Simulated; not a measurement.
# Ligand exchange: Cd(CH3)Cl + C3H9AlS → Cd(CH3)(SH) + C3H8AlCl

Gas-phase species: Cd(CH3)Cl, singlet; C3H9AlS `C[CH](C)[AlH][SH]`, singlet; Cd(CH3)(SH), singlet; C3H8AlCl `C[CH](C)[AlH][Cl]`, singlet. The partners trade Cl for SH: Cd–Cl and Al–SH bonds give way to Cd–SH and Al–Cl.

Shapes, held fixed at every level: PBE0-D4/def2-TZVP. Flexible molecules stand in one conformer, not always the lowest. Programs: an electronic-structure code. Electronic energies: no zero-point or thermal term.

| level | kind | ΔE (kJ/mol) | less CCSD(T)/def2-TZVPP | core time (sum over the molecules) |
| --- | --- | --- | --- | --- |
| SPW92/def2-TZVPP | LDA | -8.9 | +0.7 | 18 s |
| r2SCAN-D4/def2-TZVPP | meta-GGA | -8.1 | +1.5 | 71 s |
| BHLYP-D4/def2-TZVPP | global hybrid | -8.0 | +1.6 | 44 s |
| r2SCAN0-D4/def2-TZVPP | global hybrid | -8.1 | +1.5 | 70 s |
| B2PLYP/def2-TZVPP | double hybrid | -10.6 | -1.0 | 78 s |
| CCSD/def2-SVP | coupled cluster or CI | -10.4 | -0.8 | – |
| CCSD(T)/def2-TZVPP | coupled cluster or CI | -9.6 | 0.0 | – |

The highest level, CCSD(T)/def2-TZVPP, gives ΔE = -9.6 kJ/mol; the levels span -10.6 to -8.0. The column of differences is taken from that level and isn't an error. No measured value is set beside it here. For atoms past krypton def2 sets carry core potentials with scalar relativity. Outer-core shells of Cd are correlated, in sets that cover them unevenly. Core time is wall time times threads, on shared x86 and Arm servers, and rough.

Run times: 30 timed runs behind this (inputs of 6 to 14 atoms) took 0.5 s to 15 min of wall time each (median 5.8 s), on 2 to 4 threads of Arm Neoverse V1 (where recorded). Of these: BHLYP-D4/def2-TZVPP single point (4 runs), 0.95 to 4.9 s each; CCSD(T)/def2-TZVPP single point (4 runs), 25 s to 15 min each. The times give a sense of scale, and aren't a controlled comparison. Some hosts were shared, and the program was a development build.
